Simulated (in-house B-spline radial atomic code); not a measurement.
Spin-orbit splittings of orbital energies (j = l + 1/2 less j = l - 1/2) and ratios of mean radii (lower j over upper j) along the 76-electron series, configuration [Xe] 4f14 5d8. Computed with an all-electron radial atomic-structure program (B-spline basis): Dirac-Hartree-Fock, average of the configuration, finite nuclei.

For ions that NIST doesn't list, the configuration is carried over from the isoelectronic series.

| ion | Z | splitting of 4f (eV) | radius ratio of 4f | splitting of 4d (eV) | radius ratio of 4d | splitting of 5p (eV) | radius ratio of 5p |
| --- | --- | --- | --- | --- | --- | --- | --- |
| Pu18+ | 94 | 12.958 | 0.98493 | 49.291 | 0.96954 | 69.253 | 0.91055 |
| Am19+ | 95 | 13.851 | 0.9847 | 52.216 | 0.96902 | 74.9 | 0.90905 |
| Cm20+ | 96 | 14.788 | 0.98446 | 55.274 | 0.96849 | 80.907 | 0.90747 |
| Bk21+ | 97 | 15.771 | 0.98422 | 58.469 | 0.96796 | 87.289 | 0.90583 |
| Cf22+ | 98 | ? | ? | ? | ? | ? | ? |
| Es23+ | 99 | 17.879 | 0.98371 | 65.29 | 0.96686 | 101.26 | 0.90231 |
| Fm24+ | 100 | 19.007 | 0.98345 | 68.923 | 0.96629 | 108.9 | 0.90044 |
| Md25+ | 101 | 20.186 | 0.98317 | 72.711 | 0.96572 | 117 | 0.8985 |
| No26+ | 102 | 21.418 | 0.9829 | 76.658 | 0.96514 | 125.6 | 0.89649 |
| Lr27+ | 103 | 22.704 | 0.98261 | 80.769 | 0.96456 | 134.7 | 0.8944 |
| Rf28+ | 104 | 24.046 | 0.98232 | 85.048 | 0.96396 | 144.36 | 0.89224 |
| Db29+ | 105 | 25.445 | 0.98203 | 89.501 | 0.96335 | 154.59 | 0.89 |
| Sg30+ | 106 | ? | ? | ? | ? | ? | ? |
| Bh31+ | 107 | 28.421 | 0.98142 | 98.944 | 0.96212 | 176.93 | 0.88528 |
| Hs32+ | 108 | 30.001 | 0.98111 | 103.94 | 0.96149 | 189.1 | 0.88279 |
| Mt33+ | 109 | 31.644 | 0.98079 | 109.14 | 0.96085 | 201.98 | 0.88023 |
| Ds34+ | 110 | ? | ? | ? | ? | ? | ? |
| Rg35+ | 111 | 35.128 | 0.98014 | 120.12 | 0.95954 | 230.1 | 0.87484 |
| Cn36+ | 112 | 36.971 | 0.97981 | 125.93 | 0.95888 | 245.42 | 0.872 |
| Fl38+ | 114 | 40.869 | 0.97914 | 138.18 | 0.95752 | 278.84 | 0.86605 |
| Mc39+ | 115 | 42.926 | 0.97879 | 144.64 | 0.95683 | 297.07 | 0.86291 |
| Lv40+ | 116 | 45.059 | 0.97844 | 151.33 | 0.95613 | 316.38 | 0.85967 |
| Ts41+ | 117 | 47.267 | 0.97809 | 158.26 | 0.95542 | 336.86 | 0.85632 |
| Og42+ | 118 | 49.554 | 0.97773 | 165.42 | 0.95471 | 358.58 | 0.85285 |

(1) Fill in the row of Cf22+.

(2) Fill in the row of Sg30+.

(3) Fill in the row of Ds34+.

(4) With what power of Z does the column «splitting of 4f (eV)» change over this range?

Results:

(1) splitting of 4f (eV): 16.801; radius ratio of 4f: 0.98397; splitting of 4d (eV): 61.807; radius ratio of 4d: 0.96741; splitting of 5p (eV): 94.067; radius ratio of 5p: 0.9041.

(2) splitting of 4f (eV): 26.903; radius ratio of 4f: 0.98173; splitting of 4d (eV): 94.131; radius ratio of 4d: 0.96274; splitting of 5p (eV): 165.44; radius ratio of 5p: 0.88768.

(3) splitting of 4f (eV): 33.353; radius ratio of 4f: 0.98047; splitting of 4d (eV): 114.53; radius ratio of 4d: 0.9602; splitting of 5p (eV): 215.63; radius ratio of 5p: 0.87758.

(4) A fit of the logarithm of its size against log Z from Z = 94 to 118 has slope 5.89. An unscreened hydrogenic electron would give 4 at low Z; screening and relativity both raise the apparent power.

Run times: 24 timed runs behind this took 0.73 to 1.9 s of wall time each (median 1.2 s), on one thread (processor not recorded).
